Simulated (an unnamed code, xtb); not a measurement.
One start, two levels: H6O2Si3 (intended: SMILES O1[SiH2]O[SiH2][SiH2]1), unrefined distance-geometry conformer 1.

```xyz
11

O     -0.5617    -1.1596     0.9718
Si     1.0465    -1.1161     0.4562
O      1.5253     0.4837     0.1849
Si     0.2422     1.3141    -0.5670
Si    -1.4512    -0.0154     0.0842
H      1.3189    -2.0074    -0.6788
H      1.8709    -1.6249     1.5796
H      0.3530     1.3755    -2.0162
H      0.1394     2.6427     0.0544
H     -2.3506     0.6753     1.0073
H     -2.1327    -0.5680    -1.0764
```
Charge 0, spin multiplicity 1.

With GFN2-xTB (xtb 6.7.1) the first stationary point (minimum) lies 19.4 kcal/mol below the start; the intended bonds are there; point group C2v.

Problem. What does PBE0/def2-TZVP, restricted in the unnamed code give from the same start?

Solution. The same connectivity: the first stationary point (minimum) lies 12.1 kcal/mol below the start; the intended bonds are there; point group C2v.
Distances (Å): O1–Si2 1.648, O1–Si5 1.665, Si2–O3 1.648, Si2–H6 1.480, Si2–H7 1.480, O3–Si4 1.665, Si4–Si5 2.362, Si4–H8 1.487, Si4–H9 1.487, Si5–H10 1.487, Si5–H11 1.487; angles (°): Si2–O1–Si5 122.4, O1–Si2–O3 106.0, O1–Si2–H6 109.9, O1–Si2–H7 109.9, O3–Si2–H6 109.9, O3–Si2–H7 109.9, H6–Si2–H7 111.0, Si2–O3–Si4 122.4, O3–Si4–Si5 94.6, O3–Si4–H8 109.9, O3–Si4–H9 109.9, Si5–Si4–H8 116.6, Si5–Si4–H9 116.5, H8–Si4–H9 108.3 (the first ones only).  Bonds are judged by distance (1.2 times the sum of covalent radii, 1.32 for bridging hydrogen, 1.5 where pieces are held stiffly; atoms across a flat four-ring of two O, N, S or halogen bridges, and doubly bridged s-block atoms, are not joined).
